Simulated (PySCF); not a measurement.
## ¹⁹F chemical shifts

Averaged over atoms made equivalent by symmetry, fast rotation or ring inversion, non-relativistic, one conformer, in vacuum. Shielding tensors at PBE0/pcSseg-1 (GIAO); coordinates at the GFN2-xTB level; PySCF 2.14.0 with density-fitted response routines.

Shieldings were converted by a linear fit to measured shifts: ¹⁹F: δ = 146.13 − 0.903σ +14.6 on sp3 carbon (rms 6.0 ppm, 223 shifts, 7.0 ppm with the 5 outliers that the fit left out vs CFCl3, solution or neat liquid). A few per cent of atoms miss by over 2 rms, more outside the fitted compound classes.

Question: Give the ¹⁹F shifts of `F[C@]1(Cl)C=C1CCl`.

Answer: 
| compound | environment | δ (ppm) |
| --- | --- | --- |
| F[C@]1(Cl)C=C1CCl | fluorine on an sp3 carbon | -81.1 |

Question: Match the shifts -81.1, -91.4, -114.7, -125.3, -187.1, -210.5 ppm to `CC1=C(F)C=CC=CC1`, `F[C@]1(Cl)C=C1CCl`, `C=C[C@@H]1C=C[C@@H]2C[C@]12F`, `FCC1=CC=CC12CC2`, `C=C1C=C(F)/C1=C\CC`, `Cc1cc(C)cc(F)c1`.

Answer: -81.1: F[C@]1(Cl)C=C1CCl (fluorine on an sp3 carbon); -91.4: C=C1C=C(F)/C1=C\CC (vinylic fluorine); -114.7: Cc1cc(C)cc(F)c1 (aryl fluorine); -125.3: CC1=C(F)C=CC=CC1 (vinylic fluorine); -187.1: C=C[C@@H]1C=C[C@@H]2C[C@]12F (fluorine on an sp3 carbon); -210.5: FCC1=CC=CC12CC2 (fluorine on an sp3 carbon).

Timing: 7 timed runs behind this (PBE0/pcSseg-1 NMR shielding; inputs of 10 to 18 atoms) took 17 to 69 s of wall time each (median 31 s), on one thread of various Arm Neoverse and Intel Xeon processors. The hosts were shared, so the times are rough.
